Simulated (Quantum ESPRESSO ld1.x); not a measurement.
Results of a calculation; reference values are marked as such.
ld1.x (Quantum ESPRESSO 7.5) input

```
 &input
    zed=97.0,
    iswitch=1,
    rel=0,
    lsd=1,
    dft='SLA-VWN',
    config='[Xe] 4f14 5d10 5f9 6s1.75 6p6 6f0.25',
    verbosity='high',
    prefix='ld1',
    max_out_wfc=37,
    file_charge='ld1.rho',
 /
```

Command: `OMP_NUM_THREADS=1 ld1.x < ld1.in > ld1.out`

Output (excerpt):

```
     Program LD1 v.7.5 starts

     --------------------------- All-electron run ----------------------------

     atomic number is 97.00
     dft =SLA-VWN   lsd =1 sic =0 latt =0  beta=0.20 tr2=1.0E-14
     Exchange-correlation= SLA-VWN
                           (   1   2   0   0   0   0   0)
     mesh =2023 r(mesh) =  99.61264 a.u. xmin = -7.00 dx = 0.00800
     1 Ry =  13.60569312 eV

     n l     nl                  e(Ry)          e(Ha)          e(eV)
     1 0     1S 1( 1.00)   -8237.905743535   -4118.952871767-112082.4175227
     2 0     2S 1( 1.00)   -1445.095822587    -722.547911294 -19661.5302954
     2 1     2P 1( 3.00)   -1401.057218264    -700.528609132 -19062.3545595
     3 0     3S 1( 1.00)    -371.093246409    -185.546623205  -5048.9808307
     3 1     3P 1( 3.00)    -349.220137910    -174.610068955  -4751.3820288
     4 0     4S 1( 1.00)     -96.677887195     -48.338943597  -1315.3696650
     4 1     4P 1( 3.00)     -86.385735960     -43.192867980  -1175.3378137
     3 2     3D 1( 5.00)    -308.216585110    -154.108292555  -4193.5002724
     5 0     5S 1( 1.00)     -21.850515144     -10.925257572   -297.2914036
     5 1     5P 1( 3.00)     -17.727413811      -8.863706906   -241.1937522
     4 2     4D 1( 5.00)     -67.104413340     -33.552206670   -913.0020551
     4 3     4F 1( 7.00)     -40.212036810     -20.106018405   -547.1126327
     5 2     5D 1( 5.00)     -10.440653029      -5.220326514   -142.0523211
     5 3     5F 1( 7.00)      -2.014320491      -1.007160246    -27.4062265
     6 0     6S 1( 1.00)      -3.889804257      -1.944902129    -52.9234830
     6 1     6P 1( 3.00)      -2.748062377      -1.374031189    -37.3892934
     6 3     6F 1( 0.25)      -0.378783426      -0.189391713     -5.1536111
     1 0     1S 2( 1.00)   -8237.904710948   -4118.952355474-112082.4034736
     2 0     2S 2( 1.00)   -1445.088155238    -722.544077619 -19661.4259758
     2 1     2P 2( 3.00)   -1401.052370473    -700.526185236 -19062.2886019
     3 0     3S 2( 1.00)    -371.032450968    -185.516225484  -5048.1536665
     3 1     3P 2( 3.00)    -349.163367893    -174.581683947  -4750.6096333
     4 0     4S 2( 1.00)     -96.643011047     -48.321505523  -1314.8951508
     4 1     4P 2( 3.00)     -86.349588617     -43.174794308  -1174.8460040
     3 2     3D 2( 5.00)    -308.172635280    -154.086317640  -4192.9023045
     5 0     5S 2( 1.00)     -21.646626592     -10.823313296   -294.5173586
     5 1     5P 2( 3.00)     -17.516759350      -8.758379675   -238.3276522
     4 2     4D 2( 5.00)     -67.064597427     -33.532298713   -912.4603320
     4 3     4F 2( 7.00)     -40.158317484     -20.079158742   -546.3817440
     5 2     5D 2( 5.00)     -10.217860339      -5.108930170   -139.0210721
     5 3     5F 2( 2.00)      -1.800300979      -0.900150490    -24.4943427
     6 0     6S 2( 0.75)      -3.740498706      -1.870249353    -50.8920775
     6 1     6P 2( 3.00)      -2.627403045      -1.313701522    -35.7476395
     6 3     6F 2( 0.00)      -0.363717886      -0.181858943     -4.9486339

     final scf error:  3.6E-15 reached in  30 iterations

     Etot =  -58186.118124 Ry,  -29093.059062 Ha, -791662.467209 eV
     Total magnetization:    5.50 Bohr mag.

     Ekin =   58170.833897 Ry,   29085.416949 Ha,  791454.514715 eV
     Encl = -137989.502074 Ry,  -68994.751037 Ha,-1877442.819419 eV
     Eh   =   22560.786143 Ry,   11280.393071 Ha,  306955.132871 eV
     Exc  =    -928.236089 Ry,    -464.118045 Ha,  -12629.295376 eV

     normalization and overlap integrals

     s(1S/1S) =  1.000000  <r> =   0.0156  <r2> =    0.0003  r(max) =   0.0104
     s(2S/2S) =  1.000000  <r> =   0.0651  <r2> =    0.0050  r(max) =   0.0558
     s(2P/2P) =  1.000000  <r> =   0.0549  <r2> =    0.0036  r(max) =   0.0432
     s(3S/3S) =  1.000000  <r> =   0.1615  <r2> =    0.0297  r(max) =   0.1504
     s(3P/3P) =  1.000000  <r> =   0.1529  <r2> =    0.0270  r(max) =   0.1410
     s(4S/4S) =  1.000000  <r> =   0.3415  <r2> =    0.1310  r(max) =   0.3267
     s(4P/4P) =  1.000000  <r> =   0.3399  <r2> =    0.1307  r(max) =   0.3215
     s(3D/3D) =  1.000000  <r> =   0.1321  <r2> =    0.0203  r(max) =   0.1092
     s(5S/5S) =  1.000000  <r> =   0.6946  <r2> =    0.5386  r(max) =   0.6605
     s(5P/5P) =  1.000000  <r> =   0.7208  <r2> =    0.5827  r(max) =   0.6766
     s(4D/4D) =  1.000000  <r> =   0.3340  <r2> =    0.1279  r(max) =   0.3089
     s(4F/4F) =  1.000000  <r> =   0.3168  <r2> =    0.1165  r(max) =   0.2591
     s(5D/5D) =  1.000000  <r> =   0.7919  <r2> =    0.7114  r(max) =   0.7213
     s(5F/5F) =  1.000000  <r> =   1.1033  <r2> =    1.4668  r(max) =   0.8601
     s(6S/6S) =  1.000000  <r> =   1.5643  <r2> =    2.7319  r(max) =   1.4237
     s(6P/6P) =  1.000000  <r> =   1.7556  <r2> =    3.4616  r(max) =   1.5547
     s(6F/6F) =  1.000000  <r> =   6.6327  <r2> =   49.2938  r(max) =   6.0092
     s(1S/1S) =  1.000000  <r> =   0.0156  <r2> =    0.0003  r(max) =   0.0104
     s(2S/2S) =  1.000000  <r> =   0.0651  <r2> =    0.0050  r(max) =   0.0558
     s(2P/2P) =  1.000000  <r> =   0.0549  <r2> =    0.0036  r(max) =   0.0432
     s(3S/3S) =  1.000000  <r> =   0.1615  <r2> =    0.0297  r(max) =   0.1504
     s(3P/3P) =  1.000000  <r> =   0.1529  <r2> =    0.0270  r(max) =   0.1410
     s(4S/4S) =  1.000000  <r> =   0.3414  <r2> =    0.1310  r(max) =   0.3267
     s(4P/4P) =  1.000000  <r> =   0.3398  <r2> =    0.1307  r(max) =   0.3215
     s(3D/3D) =  1.000000  <r> =   0.1321  <r2> =    0.0203  r(max) =   0.1092
     s(5S/5S) =  1.000000  <r> =   0.6936  <r2> =    0.5371  r(max) =   0.6605
     s(5P/5P) =  1.000000  <r> =   0.7197  <r2> =    0.5810  r(max) =   0.6766
     s(4D/4D) =  1.000000  <r> =   0.3339  <r2> =    0.1278  r(max) =   0.3089
     s(4F/4F) =  1.000000  <r> =   0.3167  <r2> =    0.1164  r(max) =   0.2591
     s(5D/5D) =  1.000000  <r> =   0.7909  <r2> =    0.7099  r(max) =   0.7213
     s(5F/5F) =  1.000000  <r> =   1.1231  <r2> =    1.5342  r(max) =   0.8601
     s(6S/6S) =  1.000000  <r> =   1.5834  <r2> =    2.8008  r(max) =   1.4237
     s(6P/6P) =  1.000000  <r> =   1.7854  <r2> =    3.5830  r(max) =   1.5672
     s(6F/6F) =  1.000000  <r> =   6.7887  <r2> =   51.7046  r(max) =   6.1061

     ------------------------ End of All-electron run ------------------------
```

Run on one thread of a shared host, so times are rough (Intel(R) Xeon(R) Processor @ 2.60GHz): 0.64 s of CPU time, 1.3 s wall, 30 iterations on 2023 mesh points.
